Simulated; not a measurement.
C₆H₅N₃O₂W⁻, that is WCp(NO)2(CN) with one electron more. The state is a doublet with charge -1. Geometry r2SCAN-D4/def2-SVP, that of the neutral singlet; atoms count from 1.

```csv
atom,x (Å),y (Å),z (Å)
W1,-0.561,-0.394,-0.393
C2,0.529,0.235,1.656
C3,0.354,1.436,0.909
C4,1.111,1.338,-0.290
C5,1.761,0.061,-0.294
C6,1.402,-0.619,0.908
H7,0.076,0.011,2.622
H8,-0.286,2.272,1.192
H9,1.179,2.099,-1.068
H10,2.427,-0.317,-1.071
H11,1.746,-1.608,1.212
N12,-1.270,-2.050,-0.013
O13,-1.590,-3.131,0.301
N14,-0.694,-0.656,-2.211
O15,-0.624,-0.801,-3.371
C16,-2.317,0.716,-0.145
N17,-3.242,1.407,0.055
```

In the def2 sets W takes a core potential; there is no spin–orbit coupling. Single mean-field runs in def2-TZVP are fitted with def2-universal-jkfit. The charge -1 doublet is spin-contaminated (final ⟨S²⟩ up to 0.84, 0.75 for a pure state).

Question: Estimate the Mulliken populations from the PBE0/def2-TZVP orbitals of the program.

Answer: 
```tsv
atom	charge (e)	spin (α − β)	d electrons
W1	0.82	-0.47	4.22
C2	-0.22	-0.01	–
C3	-0.16	0.01	–
C4	-0.22	-0.01	–
C5	-0.22	0.00	–
C6	-0.21	0.00	–
H7	0.12	0.00	–
H8	0.14	0.00	–
H9	0.12	0.00	–
H10	0.13	0.00	–
H11	0.13	0.00	–
N12	-0.08	0.46	–
O13	-0.33	0.29	–
N14	-0.08	0.46	–
O15	-0.33	0.29	–
C16	-0.42	0.02	–
N17	-0.19	-0.03	–
```
Mulliken values and Mayer orders depend strongly on the basis.

Question: Where does the spin sit?

Answer: Summed by element: W -0.47, C 0.00, H 0.00, N 0.89, O 0.58, of 1 unpaired in all. Largest on single atoms: W1 -0.47, N14 0.46, N12 0.46.

Question: And the Mayer bond orders between bonded heavy atoms (over 0.3)?

Answer: W1–C5 0.32 (2.37 Å); W1–C6 0.32 (2.37 Å); W1–N12 1.62 (1.84 Å); W1–N14 1.61 (1.84 Å); W1–C16 0.86 (2.09 Å); C2–C3 1.33 (1.42 Å); C2–C6 1.26 (1.43 Å); C3–C4 1.35 (1.42 Å); C4–C5 1.25 (1.43 Å); C5–C6 1.32 (1.43 Å); N12–O13 1.49 (1.17 Å); N14–O15 1.48 (1.17 Å); C16–N17 2.94 (1.17 Å).
